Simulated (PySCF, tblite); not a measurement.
C₆H₁₁NSi.
Cartesian coordinates in Å at the GFN2-xTB level; atoms count from 1:
```
atom  x, y, z in Å
C1    -1.5652    2.9734    1.1282
C2    -1.2791    1.8862    0.7011
Si3   -0.8449    0.2026    0.0512
C4    -2.4268   -0.7495   -0.3802
C5     0.5577   -0.6469    1.0353
C6     1.5845   -0.2229   -0.0354
N7     2.4298   -1.3280   -0.4435
C8     0.6315    0.2246   -1.1631
H9    -1.8147    3.9252    1.5019
H10   -2.2069   -1.7376   -0.7709
H11   -3.0022   -0.2131   -1.1272
H12   -3.0535   -0.8652    0.4980
H13    0.7946   -0.2992    2.0374
H14    0.4777   -1.7316    1.0630
H15    2.1579    0.6474    0.3278
H16    3.0478   -1.0393   -1.1953
H17    3.0073   -1.6351    0.3329
H18    0.5789   -0.5425   -1.9326
H19    0.9160    1.1608   -1.6360
```

Computed with PBE0/pcSseg-1 in PySCF (dipole) on a GFN2-xTB geometry, gas phase.

Masses are those of the commonest isotopes; rigid-rotor values at the optimised geometry. The values belong to one conformer with, in the numbering `[CH:1]#[C:2][Si@:3]1([CH3:4])[CH2:5][C@@H:6]([NH2:7])[CH2:8]1`, C5–C6–N7–H 176° and -65°, C2–Si3–C5–C6 -99°, Si3–C5–C6–N7 -132°, C5–C6–C8–Si3 13°, C2–Si3–C8–C6 99°.

What are A, B and C (MHz)?

Ia = 186.23, Ib = 455.85, Ic = 542.86 u·Å²; 505379 MHz·u·Å²/I gives A = 2714, B = 1109, C = 931.0 MHz.

Classify the top.

An asymmetric top: κ = (2 × 1109 − 2714 − 931.0)/(2714 − 931.0) = -0.80.

Is it planar, by Δ = Ic − Ia − Ib?

Not planar: Δ = Ic − Ia − Ib = -99.22 u·Å². For a rigid frame Δ = −2 Σ m c², so Σ m c² = 49.61 u·Å² lies off the ab plane: 16.02 from hydrogen and 33.59 from heavier atoms. The atom farthest from that plane is 1.98 Å away.

Give the other two planar moments, Paa and Pbb, and the rms extents of the mass along the axes.

Paa = Σ m a² = (Ib + Ic − Ia)/2 = 406.24 and Pbb = Σ m b² = (Ia + Ic − Ib)/2 = 136.62 u·Å². With the mass M = 125.07 u, the rms extents √(P/M) along a, b and c are 1.80, 1.05, 0.63 Å.

Which lines would a microwave search look for?

The dipole components are |μa| = 0.06 D, |μb| = 0.76 D, |μc| = 0.00 D; the mirror of this Cs structure is the ab plane, so μc vanishes by symmetry and there are no c-type lines. Intensities carry the squares of the components, which stand as 0.01 : 1.00 (a : b). Some lines, for components of 0.1 D or more:

| type | branch | J(Ka,Kc) | MHz | lower level (cm⁻¹) |
| --- | --- | --- | --- | --- |
| b | Q | 1(1,0) ← 1(0,1) | 1783 | 0.068 |
| b | Q | 2(1,1) ← 2(0,2) | 1974 | 0.204 |
| b | R | 2(0,2) ← 1(1,1) | 2460 | 0.122 |
| b | R | 1(1,1) ← 0(0,0) | 3645 | 0.000 |
| b | Q | 2(2,0) ← 2(1,1) | 4829 | 0.269 |
| b | Q | 2(2,1) ← 2(1,2) | 5348 | 0.252 |
| b | R | 2(1,2) ← 1(0,1) | 5507 | 0.068 |
| b | R | 2(2,1) ← 1(1,0) | 9072 | 0.128 |
| b | R | 2(2,0) ← 1(1,1) | 9264 | 0.122 |

Estimate the classical rotational partition function at 10 K, 100 K and 200 K.

Point group Cs, symmetry number σ = 1; q = (√π/σ)·√((kT/h)³/(ABC)), k/h = 20836.6 MHz/K: 3190 at 10 K, 101000 at 100 K, 285000 at 200 K.

Its GFN2-xTB frequencies are all real (lowest 46 cm⁻¹). These are rigid-rotor constants of the computed structure; measured ground-state constants (B0) also hold zero-point vibration. A rigid rotor knows nothing of inversion at nitrogen or internal rotation, which can split or shift real lines. Quadrupole hyperfine structure (14N) is left out.

Wall time with 19 atoms in the input: PBE0/pcSseg-1 NMR shielding in PySCF, 1.8 min, on one thread of Intel Xeon at 2.5 GHz. The times give a sense of scale. The hosts were shared, so the times are rough.
